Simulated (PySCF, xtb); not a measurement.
Al2(mu-H)2(F)4 (Al2F4H2), SMILES [F][AlH][F].[F][AlH][F] (of the two monomers; the molecule is their bridged dimer), neutral, multiplicity 1.

GFN2-xTB (xtb) at its own geometry gives an orbital gap of 4.40 eV and a dipole moment of 0.00 D.

Coordinates come from a B3LYP-D3(BJ)/def2-SVP optimisation. The isomer is the one that the SMILES or the coordinates give; other isomers of the formula were not compared.

### Question
What does PySCF with PBE0/def2-TZVP give? (The exact figures need the calculation; the answer reports its results.)

### Answer
gap 8.77 eV (levels -10.66 and -1.89 eV), dipole 0.00 D.
